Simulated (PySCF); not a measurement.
H$_{6}$BP, charge +1, doublet, geometry from GFN2-xTB (a state made from the parent by changing its charge; the spin is typed, not shown lowest). Base run: PySCF with HF/def2-SV(P).

The PySCF input:
```python
from pyscf import gto, scf

mol = gto.M(
    atom='''
B     0.45246787    1.03175198    0.70924270
H     1.55663385    1.12076363    1.16677293
H     0.54786695    1.94634000   -0.05385383
H    -0.12513580    0.99820092    1.75477456
P    -0.19992142   -0.43646577   -0.30320099
H     0.47015962   -0.69637951   -1.47983857
H    -1.50405231   -0.32751939   -0.73136377
H    -0.20899039   -1.65317897    0.34530999
''',
    basis='def2-sv(p)',
    charge=1,
    spin=1,
    verbose=3,
)

mf = scf.UHF(mol)
mf.kernel()
```

Each row names what was changed in the base input (with any setting that the change needs).

| change | ΔE vs base (eV) | <S^2> | SCF cycles | outcome |
|---|---|---|---|---|
| base | 0.00 | 0.768 | 13 | converged |
| charge = 1; multiplicity = 6 | 18.75 | 8.768 | 23 | converged |
| charge = 3; multiplicity = 2 | - | - | 50 | not converged |
| charge = 0; multiplicity = 1 | -8.83 | 0.000 | 8 | converged |
| charge = 1; multiplicity = 4 | 8.88 | 3.770 | 17 | converged |
| charge = 1; multiplicity = 4; reference = restricted open-shell | 9.07 | 3.750 | 14 | converged |
| reference = restricted open-shell | 0.15 | 0.750 | 10 | converged |
| charge = 2; multiplicity = 3 | 17.80 | 2.019 | 15 | converged |
| charge = 2; multiplicity = 1 | 18.15 | 0.000 | 10 | converged |

Open shells are given as the SCF converged; they aren't shown to be the lowest states, and a large step between rows can be another state.

All states are at the same geometry, so the differences are vertical. Another spin state of an ion may lie lower. Anions depend strongly on diffuse functions, and one that lies above the neutral species isn't bound at this level. A row whose <S^2> is well above S(S+1) is a mixture of spin states.
